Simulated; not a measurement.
Species: U29+. Configuration: [Kr] 4d10 4f14 5s2 5p1 (the NIST ground configuration).

Method: scalar-relativistic Kohn-Sham, r2SCAN, spin-polarised, spherical densities, finite nucleus; open shells are filled with parallel spins first (spin-orbit coupling, left out, can overturn this in heavy ions); meta-GGA in the generalised Kohn-Sham scheme; Fermi nuclear charge, rms radius 5.8571 fm; computed with a radial shooting solver on a logarithmic mesh with Libxc functionals.

Energy parts (Ry):
total: -55199.6956
kinetic: 64945.3467
electron-nucleus: -135905.0501
Hartree: 16641.9262
exchange-correlation: -881.9184

Orbitals (lengths in bohr, moments of r in powers of bohr; <r^-3> diverges for s and p1/2):
| orbital | occ. | eigenvalue (Ry) | <r^-3> |
|---|---|---|---|
| 1s up | 1 | -8590.256 | - |
| 1s down | 1 | -8590.217 | - |
| 2s up | 1 | -1657.415 | - |
| 2s down | 1 | -1657.406 | - |
| 2p up | 3 | -1387.865 | 47550 |
| 2p down | 3 | -1387.841 | 47550 |
| 3s up | 1 | -462.7581 | - |
| 3s down | 1 | -462.7445 | - |
| 3p up | 3 | -387.5730 | 11590 |
| 3p down | 3 | -387.5554 | 11590 |
| 3d up | 5 | -322.1840 | 1287 |
| 3d down | 5 | -322.1643 | 1287 |
| 4s up | 1 | -160.1142 | - |
| 4s down | 1 | -160.0757 | - |
| 4p up | 3 | -135.2316 | 3105 |
| 4p down | 3 | -135.1940 | 3104 |
| 4d up | 5 | -110.0804 | 318.2 |
| 4d down | 5 | -110.0357 | 318.4 |
| 4f up | 7 | -83.60585 | 72.72 |
| 4f down | 7 | -83.55602 | 72.82 |
| 5s up | 1 | -74.34840 | - |
| 5s down | 1 | -74.02009 | - |
| 5p up | 1 | -65.33962 | 971.4 |
| 5p down | 0 | -64.99218 | 975.5 |
| 5d up | 0 | -55.47053 | 99.02 |
| 5d down | 0 | -55.16433 | 98.79 |
| 6s up | 0 | -43.05968 | - |
| 6s down | 0 | -43.01503 | - |

The highest occupied level is 5p up at -888.99 eV. The spin density at the nucleus is -57.63 e/bohr^3 (1s -17.24, 2s 8.00, 3s 12.62, 4s 13.16, 5s -74.17). Summed over all electrons, <r^2> = 6.130 bohr^2, which gives a Langevin (diamagnetic) susceptibility term of -4.86 x 10^-6 cm^3/mol. The density falls to 0.001 e/bohr^3 at r = 1.38 bohr.

Run time: the run behind this took 0.25 s (wall time) on one thread (processor not recorded).
